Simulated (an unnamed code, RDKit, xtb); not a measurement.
Species: C2H3N (charge 0, singlet). SMILES: [C-]#[N+]C

Atoms: C1, N2, C3, H4, H5, H6. Bonds: C1-N2, C1-H4, C1-H5, C1-H6, N2-C3.

Optimised bond lengths (Å) and angles (degrees) at several levels: GFN-FF with xtb; UFF with RDKit; GFN1-xTB with xtb; PBE0/def2-TZVP with the unnamed code; MP2/def2-TZVP with the unnamed code.

| coordinate | GFN-FF | UFF | GFN1-xTB | PBE0/def2-TZVP | MP2/def2-TZVP |
|---|---|---|---|---|---|
| C1-N2 | 1.370 | 1.408 | 1.419 | 1.410 | 1.421 |
| C1-H4 | 1.090 | 1.110 | 1.092 | 1.091 | 1.088 |
| N2-C3 | 1.159 | 1.157 | 1.160 | 1.164 | 1.178 |
| N2-C1-H4 | 110.0 | 109.5 | 109.5 | 109.9 | 109.4 |
| H4-C1-H5 | 109.0 | 109.4 | 109.5 | 109.1 | 109.5 |
